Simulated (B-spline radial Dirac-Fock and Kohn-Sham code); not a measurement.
**Pa⁶⁹⁺: scattering cross sections and density moments**

System: Pa⁶⁹⁺, [Ar] 3d4.

The computed values come from a radial B-spline solver: relativistic Hartree-Fock (Dirac-Fock) wave functions, averaged over the configuration.

```
Sum of ⟨r⟩                          : 2.135 bohr
Sum of ⟨r²⟩                         : 0.3012 bohr²
Sum of ⟨1/r⟩                        : 573.05 per bohr
Langevin diamagnetic susceptibility : -0.239 × 10⁻⁶ cm³/mol
Lamb shielding (α²/3)Σ⟨1/r⟩         : 10170 ppm
```

Coherent scattering is the Thomson cross section weighted by f₀², without anomalous dispersion; incoherent scattering is Klein-Nishina weighted by S. The Lamb formula is the non-relativistic shielding expression. Electron correlation is left out. A dash stands where the photon energy is too low for the impulse approximation behind that column.

| hν (keV) | coherent (b) | incoherent (b) | incoherent per electron (b) |
| --- | --- | --- | --- |
| 2 | 321.1 | – | – |
| 8.0478 | 308.8 | – | – |
| 17.4793 | 267.1 | – | – |
| 20 | 253.4 | – | – |
| 30 | 198.7 | – | – |
| 50 | 119.1 | 4.342 | 0.197 |
| 100 | 48.90 | 6.312 | 0.287 |
| 500 | 3.352 | 5.804 | 0.264 |

Incoherent scattering overtakes coherent scattering between 100 and 500 keV.
